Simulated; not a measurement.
Reactions of C₂H₉BOSSi (`CCB(S)O[SiH3]`).

Isolated molecules relaxed with PBE0-D4/def2-TZVP; ΔE leaves out vibrations. CBS: MP2 limit from def2 TZ/QZ plus the TZ coupled-cluster correction, frozen cores. Functionals use def2-TZVPP. For Br, Mg outer-core shells are correlated without core-valence functions, which leaves a few kJ/mol of doubt a bond. Scalar relativity is left out up to krypton. Each species was taken in one conformer, which may not be the lowest.

```
                                                                                 reaction  CCSD(T)/CBS(def2) (kcal/mol)
                                  `CCB(S)O[SiH3]` + `NB(F)F` → `CCB(N)S` + `FB(F)O[SiH3]`                          -1.5
                        `CCB(S)O[SiH3]` + `OC(O)[SiH3]` → `OC([SiH3])O[SiH3]` + `CCB(O)S`                             ?
                          `CCB(S)O[SiH3]` + `FBN[SiH3]` → `FBN([SiH3])[SiH3]` + `CCB(O)S`                           9.5
`CCB(S)O[SiH3]` + `[SiH3]O[SiH](Cl)O[SiH3]` → `[SiH3]OB(S)O[SiH3]` + `CC[SiH](Cl)O[SiH3]`                             ?
                                      `CCB(S)O[SiH3]` + `CCCS` → `CB(S)O[SiH3]` + `CCCCS`                          -2.0
                            `CCB(S)O[SiH3]` + `S[SiH2]Cl` → `CCB(S)Cl` + `[SiH3]O[SiH2]S`                           3.7
                            `CCB(S)O[SiH3]` + `CO[SiH2]F` → `CCB(F)S` + `CO[SiH2]O[SiH3]`                             ?
                              `CCB(S)O[SiH3]` + `NB(Cl)Br` → `CCB(S)Br` + `NB(Cl)O[SiH3]`                          -0.3
                                    `CCB(S)O[SiH3]` + `CC(C)S` → `CCSC(C)C` + `[SiH3]OBS`                          11.3
                      `CCB(S)O[SiH3]` + `C[S][Mg][OH]` → `CCB(O)O[SiH3]` + `C[S][Mg][SH]`                         -18.4
```

Fill in the missing values. (Estimate.)

Computed: `CCB(S)O[SiH3]` + `OC(O)[SiH3]` → `OC([SiH3])O[SiH3]` + `CCB(O)S`: +0.6 kcal/mol; `CCB(S)O[SiH3]` + `[SiH3]O[SiH](Cl)O[SiH3]` → `[SiH3]OB(S)O[SiH3]` + `CC[SiH](Cl)O[SiH3]`: +3.3 kcal/mol; `CCB(S)O[SiH3]` + `CO[SiH2]F` → `CCB(F)S` + `CO[SiH2]O[SiH3]`: +3.8 kcal/mol.

Largest T1 diagnostic: 0.013, for `[SiH3]OBS`.

Wall times of runs on species here (6 to 18 atoms): PBE0-D4/def2-TZVPP single point (30 runs), 1.6 to 22 s each on 2 to 4 threads, plus one NVIDIA H100 GPU for 6 of the runs; PBE0-D4/def2-TZVP vibrational analysis (22 runs), 44 s to 5.3 min each on 2 to 4 threads, plus one NVIDIA H100 GPU for one of the runs. They ran on various AMD EPYC, Arm Neoverse and Intel Xeon processors (where recorded). Some hosts and some GPUs were shared, so the times are rough. The program was a development build.
